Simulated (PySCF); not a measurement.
PySCF input (TPSSh/def2-TZVPD):

```python
from pyscf import gto, scf, dft

mol = gto.M(
    atom='''
    In    0.00000000    0.00000000    0.00000000
    Cl    0.00000000    0.00000000    2.22420773
    Cl   -0.00000000   -0.00000000   -2.22420773
    ''',
    basis='def2-tzvpd',
    ecp='def2-tzvp',
    charge=1,
    spin=0,
    verbose=4,
)

mf = dft.RKS(mol, xc='tpssh').density_fit(auxbasis='def2-universal-jkfit')
mf.grids.level = 3
mf.conv_tol = 1e-9
mf.max_cycle = 100
mf.max_memory = 1500
mf.kernel()
if not mf.converged:
    mf = mf.newton()
    mf.kernel(mf.make_rdm1())
mf.analyze()
```

Output:

```
ECP def2-tzvp not found for  Cl
PySCF version 2.14.0

[INPUT] verbose = 4
[INPUT] num. atoms = 3
[INPUT] num. electrons = 54
[INPUT] charge = 1
[INPUT] spin (= nelec alpha-beta = 2S) = 0
[INPUT] symmetry False subgroup None
[INPUT] Mole.unit = angstrom
[INPUT] Symbol           X                Y                Z      unit          X                Y                Z       unit  Magmom
[INPUT]  1 In     0.000000000000   0.000000000000   0.000000000000 AA    0.000000000000   0.000000000000   0.000000000000 Bohr   0.0
[INPUT]  2 Cl     0.000000000000   0.000000000000   2.224207730000 AA    0.000000000000   0.000000000000   4.203143453841 Bohr   0.0
[INPUT]  3 Cl     0.000000000000   0.000000000000  -2.224207730000 AA    0.000000000000   0.000000000000  -4.203143453841 Bohr   0.0

nuclear repulsion = 204.251891335177
number of shells = 50
number of NR pGTOs = 241
number of NR cGTOs = 148
basis = def2-tzvpd
ecp = def2-tzvp

******** <class 'pyscf.df.df_jk.DFRKS'> ********
method = DFRKS
initial guess = minao
damping factor = 0
level_shift factor = 0
DIIS = <class 'pyscf.scf.diis.CDIIS'>
diis_start_cycle = 1
diis_space = 8
diis_damp = 0
SCF conv_tol = 1e-09
SCF conv_tol_grad = None
SCF max_cycles = 100
direct_scf = False
XC library pyscf.dft.libxc version 7.1.2
    S. Lehtola, C. Steigemann, M. J. T. Oliveira, and M. A. L. Marques,  SoftwareX 7, 1–5 (2018)
XC functionals = tpssh
    V. N. Staroverov, G. E. Scuseria, J. Tao, and J. P. Perdew,  J. Chem. Phys. 119, 12129 (2003)
radial grids:
    Treutler-Ahlrichs [JCP 102, 346 (1995); DOI:10.1063/1.469408] (M4) radial grids

becke partition: Becke, JCP 88, 2547 (1988); DOI:10.1063/1.454033
pruning grids: <function nwchem_prune>
grids dens level: 3
symmetrized grids: False
atomic radii adjust function: <function treutler_atomic_radii_adjust>
small_rho_cutoff = 0
Set gradient conv threshold to 3.16228e-05
Initial guess from minao.
tot grids = 59640
******** <class 'pyscf.df.df.DF'> ********
auxbasis = def2-universal-jkfit
init E= -1078.12881544875
  HOMO = -0.625402859397987  LUMO = -0.54105340864815  gap/eV = 2.29527
cycle= 1 E= -1109.41059532258  delta_E= -31.3  |g|= 2.15  |ddm|= 45.7
  HOMO = -0.34295057444246  LUMO = -0.197853201372347  gap/eV = 3.94830
cycle= 2 E= -1107.88697067435  delta_E= 1.52  |g|= 3.81  |ddm|= 8.23
  HOMO = -0.525562745383123  LUMO = -0.343423721824098  gap/eV = 4.95626
cycle= 3 E= -1110.30748987457  delta_E= -2.42  |g|= 0.168  |ddm|= 3.31
[...]
cycle= 10 E= -1110.31419744967  delta_E= -7.05e-12  |g|= 4.47e-07  |ddm|= 1.35e-05
  HOMO = -0.529726049202851  LUMO = -0.356088167198768  gap/eV = 4.72493
Extra cycle  E= -1110.31419744967  delta_E= 6.82e-13  |g|= 3.99e-07  |ddm|= 1.05e-06
converged SCF energy = -1110.31419744967
**** SCF Summaries ****
Total Energy =                       -1110.314197449667745
Nuclear Repulsion Energy =             204.251891335176708
One-electron Energy =                -2000.288964217004832
Two-electron Energy =                  685.722875432160436
Two-electron Coulomb Energy =          758.715509817161092
DFT Exchange-Correlation Energy =      -72.992634385000599
HOMO-LUMO gap [eV] =                     4.724927434908311
**** MO energy ****
MO #1   energy= -101.609421529565  occ= 2
MO #2   energy= -101.609413863403  occ= 2
MO #3   energy= -9.60932574665677  occ= 2
MO #4   energy= -9.60931327979025  occ= 2
MO #5   energy= -7.35695153067195  occ= 2
MO #6   energy= -7.35694902429453  occ= 2
MO #7   energy= -7.3483278521537   occ= 2
MO #8   energy= -7.34832785215363  occ= 2
MO #9   energy= -7.34832584607633  occ= 2
MO #10  energy= -7.3483258460763   occ= 2
MO #11  energy= -4.90684095647529  occ= 2
MO #12  energy= -3.32388882320446  occ= 2
MO #13  energy= -3.32388882320435  occ= 2
MO #14  energy= -3.31576856845109  occ= 2
MO #15  energy= -1.08393877564409  occ= 2
MO #16  energy= -1.03127494041145  occ= 2
MO #17  energy= -1.03127476132804  occ= 2
MO #18  energy= -1.02798758394765  occ= 2
MO #19  energy= -1.02798758394756  occ= 2
MO #20  energy= -1.01507930376832  occ= 2
MO #21  energy= -0.966885036529023 occ= 2
MO #22  energy= -0.648836635558659 occ= 2
MO #23  energy= -0.593483452603378 occ= 2
MO #24  energy= -0.545223319374427 occ= 2
MO #25  energy= -0.545223319374411 occ= 2
MO #26  energy= -0.529726049202967 occ= 2
MO #27  energy= -0.529726049202851 occ= 2
MO #28  energy= -0.356088167198768 occ= 0
MO #29  energy= -0.278109248326669 occ= 0
MO #30  energy= -0.278109248326597 occ= 0
MO #31  energy= -0.137452838990628 occ= 0
MO #32  energy= -0.129758930326438 occ= 0
MO #33  energy= -0.100900529866858 occ= 0
MO #34  energy= -0.100900454661191 occ= 0
MO #35  energy= -0.0857100437327836 occ= 0
MO #36  energy= -0.0857100437327274 occ= 0
MO #37  energy= -0.0711177319546685 occ= 0
MO #38  energy= -0.0622397398130726 occ= 0
MO #39  energy= -0.0622397398129685 occ= 0
MO #40  energy= -0.050279879397063 occ= 0
MO #41  energy= -0.0326733019027626 occ= 0
MO #42  energy= -0.0294693786477228 occ= 0
MO #43  energy= -0.0294693786475862 occ= 0
MO #44  energy= -0.01064767450032  occ= 0
MO #45  energy= -0.0106470275000534 occ= 0
MO #46  energy= -0.00828990333763192 occ= 0
MO #47  energy= -0.00828990333749179 occ= 0
MO #48  energy= -0.0072584830097891 occ= 0
MO #49  energy= 0.0299913750238126 occ= 0
MO #50  energy= 0.0299918190706325 occ= 0
MO #51  energy= 0.0626641439773453 occ= 0
MO #52  energy= 0.064457487552904  occ= 0
MO #53  energy= 0.0644574875530501 occ= 0
MO #54  energy= 0.0738116086741707 occ= 0
MO #55  energy= 0.0776876858270229 occ= 0
MO #56  energy= 0.0893335184351571 occ= 0
MO #57  energy= 0.0893339833020156 occ= 0
MO #58  energy= 0.0950414272507819 occ= 0
MO #59  energy= 0.0950414272508702 occ= 0
MO #60  energy= 0.107411925701334  occ= 0
MO #61  energy= 0.178561761887621  occ= 0
MO #62  energy= 0.186957552718338  occ= 0
MO #63  energy= 0.186957552718557  occ= 0
MO #64  energy= 0.28628711831447   occ= 0
MO #65  energy= 0.286287118314634  occ= 0
MO #66  energy= 0.319496028260998  occ= 0
MO #67  energy= 0.330831644618109  occ= 0
MO #68  energy= 0.331896169662347  occ= 0
MO #69  energy= 0.331896169662536  occ= 0
MO #70  energy= 0.366368763454594  occ= 0
MO #71  energy= 0.366372672089712  occ= 0
MO #72  energy= 0.401311933990728  occ= 0
MO #73  energy= 0.401311933990892  occ= 0
MO #74  energy= 0.409930914368093  occ= 0
MO #75  energy= 0.409935759570645  occ= 0
MO #76  energy= 0.418773663470735  occ= 0
MO #77  energy= 0.418773663470795  occ= 0
MO #78  energy= 0.436258491065211  occ= 0
MO #79  energy= 0.447215859009057  occ= 0
MO #80  energy= 0.447215859009112  occ= 0
MO #81  energy= 0.467496558067124  occ= 0
MO #82  energy= 0.496132947964771  occ= 0
MO #83  energy= 0.496132947964874  occ= 0
MO #84  energy= 0.496675313603077  occ= 0
MO #85  energy= 0.496675634706267  occ= 0
MO #86  energy= 0.562214717974234  occ= 0
MO #87  energy= 0.624215653276403  occ= 0
MO #88  energy= 0.759890383987915  occ= 0
MO #89  energy= 0.759890517511651  occ= 0
MO #90  energy= 0.778114749752513  occ= 0
MO #91  energy= 0.778114749752562  occ= 0
MO #92  energy= 0.817460595980771  occ= 0
MO #93  energy= 0.817460595980798  occ= 0
MO #94  energy= 0.911844795387495  occ= 0
MO #95  energy= 0.980838366346508  occ= 0
MO #96  energy= 1.0446226426014    occ= 0
MO #97  energy= 1.1853474705778    occ= 0
MO #98  energy= 1.68990334438471   occ= 0
MO #99  energy= 1.68995310858068   occ= 0
MO #100 energy= 1.70526527988664   occ= 0
MO #101 energy= 1.70531013466741   occ= 0
MO #102 energy= 1.76310175914855   occ= 0
MO #103 energy= 1.76310175914872   occ= 0
MO #104 energy= 1.7636326079944    occ= 0
MO #105 energy= 1.76935561878447   occ= 0
MO #106 energy= 1.76935561878461   occ= 0
MO #107 energy= 1.79010837283365   occ= 0
```
